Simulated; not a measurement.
## MP2, SCS-MP2 and SOS-MP2 from spin components

System: H3OSi, charge -1, singlet, at a GFN2-xTB geometry (a state made from the parent by changing its charge) (a gas-phase anion, which may not be bound at this level). Level: MP2/6-31G*. Sums are taken with unrounded values, so a last digit can differ.

The input:
Input:
```yaml
crystal:
  periodic: [false, false, false]
  atoms:
    - {symbol: O, position_ang: [1.11329667, -0.00428073, -0.15043225]}
    - {symbol: Si, position_ang: [-0.40739510, 0.00156647, 0.05504854]}
    - {symbol: H, position_ang: [-1.09537136, 1.34344815, -0.09927575]}
    - {symbol: H, position_ang: [-0.89761417, -0.45334084, 1.41538614]}
    - {symbol: H, position_ang: [-1.20985646, -0.87779208, -0.88333201]}
basis:
  gaussian:
    orbitals: 6-31G*
total_charge: -1
magnetization: {spin_polarized: false}
correlation: {method: mp2}
```

It gave an SCF energy of -365.529846 Eh, a same-spin correlation energy of -0.066323 Eh and an opposite-spin one of -0.204400 Eh.

Question: Work out the MP2, SCS-MP2 (6/5 and 1/3) and SOS-MP2 (1.3 and 0) correlation and total energies.

Answer: MP2: -0.204400 + (-0.066323) = -0.270723 Eh, total -365.800568 Eh, as the program printed. SCS-MP2: 1.2 × (-0.204400) + (-0.066323)/3 = -0.267387 Eh, total -365.797233 Eh. SOS-MP2: 1.3 × (-0.204400) = -0.265720 Eh, total -365.795565 Eh. Opposite spins carry 76 % of the MP2 correlation; same-spin pairs are already kept apart by exchange.
